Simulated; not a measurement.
Computed with an electronic-structure code on PBE0-D4/def2-TZVP structures; ΔE is electronic, products minus reactants. CCSD(T)/CBS is the MP2 limit (def2-TZVPP, def2-QZVPP) plus CCSD(T) − MP2 in def2-TZVPP, frozen cores. This one scheme is used for every species. Functionals use def2-TZVPP. B3LYP here is the variant with VWN-RPA as its local correlation; programs differ in this. One conformer a species, not always the lowest.

`C=[CH][Al]([OH])[OH]` + H₂ → `C=[CH][AlH][OH]` + H₂O  (hydrogenolysis of the Al–O bond)

(1) Is it downhill or uphill in electronic energy at CCSD(T)/CBS, and by how much? (Estimate.)

(2) What do these levels give: PBE0-D4, B3LYP-D4, B2PLYP, HF/def2-TZVPP, SCS-MP2/def2-TZVPP, HF/CBS(def2)? (Best estimate.)

Largest T1 diagnostic among the species: 0.013.

Results:

(1) The program gave: Uphill: ΔE = +119.4 kJ/mol.

(2) The calculation gave: PBE0-D4 112.8, B3LYP-D4 121.4, B2PLYP 121.8, HF/def2-TZVPP 109.4, SCS-MP2/def2-TZVPP 122.7, HF/CBS(def2) 109.8 kJ/mol.

The D4 term adds +3.9 kJ/mol with B3LYP and +2.2 kJ/mol with PBE0; it sums over pairs of atoms, weighted by their polarisabilities, and B3LYP, whose exchange is more repulsive, gets the larger term. In def2-TZVPP, CCSD(T) changes the Hartree–Fock value by +10.1 kJ/mol (the triples alone add +2.3 kJ/mol) and MP2 changes it by +16.9 kJ/mol.

Wall times of runs on species here (2 to 10 atoms): CCSD(T)/def2-QZVPP single point (2 runs), 0.15 to 1.4 s each on 2 threads; CCSD(T)/def2-TZVPP single point (4 runs), 0.1 s to 2.7 min each on 2 to 4 threads. They ran on AMD EPYC or Arm Neoverse V1 (where recorded). Some hosts were shared with other jobs. The program was a development build.
